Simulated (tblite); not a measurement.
Computed with GFN2-xTB (tblite): harmonic, unscaled wavenumbers at the GFN2-xTB geometry, gas phase. Errors from tens to a few hundred cm⁻¹ against measured bands are possible. Modes of hydrogen on silicon can be 10 to 20 % off. One conformer each. Open shells enter through the occupations alone, without spin polarisation, and single modes of such species can be off by tens of per cent. Thermal functions are those of the rigid rotor and harmonic oscillator, without mixing of conformers.

**Question.** Order these by their heat capacity Cp at 298.15 K, highest first (J/(mol K)).
A. `[O+]=COC[C@H]1CCO1` [radical]
B. `n1([SiH3])cc(CF)c(C(F)(F)F)c1`
C. `[SiH2]([C@@H]([SiH2])[SiH3])C#CC` [radical]
D. `[CH2+][CH]C[C@@H](O)CC` [radical]
E. `Cc1nn(C(C)C)nc1Cl`

**Answer.** B (201.0), C (197.1), E (169.3), D (148.0), A (124.7).

```csv
SMILES,atoms,mass (u),symmetry number,modes under 300 cm⁻¹,ZPE (kJ/mol),S translation (J/(mol K)),S rotation,S vibration,S spin,S,Cp
FCc1cn([SiH3])cc1C(F)(F)F,19,197.03,1,9,308.7,174.7,132.4,184.4,0.0,491.5,201.0
CC#C[SiH2][C@@H]([SiH2])[SiH3],18,143.02,1,10,309.8,170.8,126.5,185.3,5.8,488.3,197.1
Cc1nn(C(C)C)nc1Cl,20,159.06,1,10,417.0,172.1,126.7,144.1,0.0,442.9,169.3
[CH2+][CH]C[C@@H](O)CC,19,100.09,1,7,426.7,166.3,117.1,106.4,5.8,395.6,148.0
[O+]=COC[C@H]1CCO1,16,116.05,1,4,322.2,168.1,118.0,77.3,5.8,369.2,124.7
```

Entropies and Cp are for 298.15 K and 1 bar.

Time and hardware: 5 timed runs behind this (GFN2-xTB harmonic vibrations; inputs of 16 to 20 atoms) needed 0.44 to 1.6 s of wall time each (median 0.67 s), on 1 to 2 threads of various Arm Neoverse and Intel Xeon processors. The hosts were shared with other jobs.
